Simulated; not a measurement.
Polarisabilities and homonuclear dispersion coefficients (atomic units). Level of theory: scalar-relativistic Kohn-Sham, LDA (Slater exchange, Perdew-Wang correlation), spin-polarised, spherical densities, finite nucleus; open shells are filled with parallel spins first (spin-orbit coupling, left out, can overturn this in heavy ions); Fermi nuclear charge, rms radius of each element as measured or else 0.836 A^(1/3) + 0.57 fm (a radial shooting solver on a logarithmic mesh with Libxc functionals). Response by self-consistent Sternheimer equations with the Hartree and adiabatic LDA kernel, the relativistic mass of each level held fixed and spin-orbit coupling left out. For heavy and open-shell atoms this level of theory can miss by tens of per cent. "Uncoupled" leaves out the induced potential. Quadrupole and octupole values are given only where no p, d or f shell is open.

| species | configuration | alpha1 (bohr^3) | alpha1, uncoupled | alpha2 (bohr^5) | alpha3 (bohr^7) | C6 | C8 | recommended alpha1 |
|---|---|---|---|---|---|---|---|---|
| C+ | [He] 2s2 2p1 | 6.099 | 9.961 | - | - | 14.63 | - | - |
| Mo2+ | [Kr] 4d4 | 10.52 | 14.75 | - | - | 56.38 | - | - |
| Co | [Ar] 3d7 4s2 | 49.20 | 89.60 | - | - | 405.7 | - | 55 +/- 4 |
| Nb | [Kr] 4d4 5s1 | 88.10 | 156.2 | - | - | 975.2 | - | 98 +/- 8 |
| At | [Hg] 6p5 | 41.44 | 67.72 | - | - | 513.6 | - | 42 +/- 4 |
| Hf2+ | [Xe] 4f14 5d2 | 15.43 | 21.51 | - | - | 80.64 | - | - |
| As | [Ar] 3d10 4s2 4p3 | 33.23 | 47.88 | - | - | 282.1 | - | 30 +/- 1 |
| Rn | [Rn] | 35.63 | 60.15 | 305.3 | 5701 | 440.4 | 19500 | 35 +/- 2 |
| Tc | [Kr] 4d5 5s2 | 75.74 | 147.4 | - | - | 850.5 | - | 79 +/- 10 |

Recommended values: Schwerdtfeger and Nagle, table of static dipole polarisabilities (2023 update), measured or computed.

Time and hardware: 9 timed runs behind this took 0.69 to 2.8 s of wall time each (median 1 s), on one thread (processor not recorded).
